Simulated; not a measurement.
Neutral actinium, 89 electrons, occupied as [Rn] 6d1 7s2. Calculated with a radial shooting solver on a logarithmic mesh with Libxc functionals: scalar-relativistic Kohn-Sham, r2SCAN, spin-unpolarised, spherical densities, finite nucleus; meta-GGA in the generalised Kohn-Sham scheme; Fermi nuclear charge, rms radius 5.6697 fm; hard spherical wall at 5 bohr.

Radial electron density D(r) = 4 pi r^2 rho(r):

| r (bohr) | D(r) (e/bohr) |
|---|---|
| 0.0007537 | 12.60 |
| 0.001005 | 18.70 |
| 0.001341 | 27.32 |
| 0.001788 | 39.07 |
| 0.002385 | 54.36 |
| 0.003181 | 72.94 |
| 0.004243 | 93.31 |
| 0.005704 | 112.6 |
| 0.007608 | 124.9 |
| 0.01015 | 126.6 |
| 0.01353 | 118.8 |
| 0.01805 | 112.1 |
| 0.02408 | 122.3 |
| 0.03211 | 151.6 |
| 0.04283 | 173.0 |
| 0.05712 | 158.8 |
| 0.07619 | 136.6 |
| 0.1016 | 153.2 |
| 0.1355 | 161.8 |
| 0.1808 | 115.6 |
| 0.2411 | 101.6 |
| 0.3216 | 116.4 |
| 0.4289 | 76.48 |
| 0.5766 | 40.32 |
| 0.7691 | 32.67 |
| 1.026 | 19.68 |
| 1.368 | 10.37 |
| 1.825 | 6.576 |
| 2.434 | 3.792 |
| 3.246 | 2.218 |
| 4.329 | 0.4495 |

D(r) has 4 maxima, at r = 0.00914, 0.0442, 0.123, 0.309 bohr, and minima at 0.0182, 0.0787, 0.219 bohr, inside which lie 1.85, 10.91, 29.99 electrons.

Run time: the calculation behind this needed 0.16 s on one thread (processor not recorded).
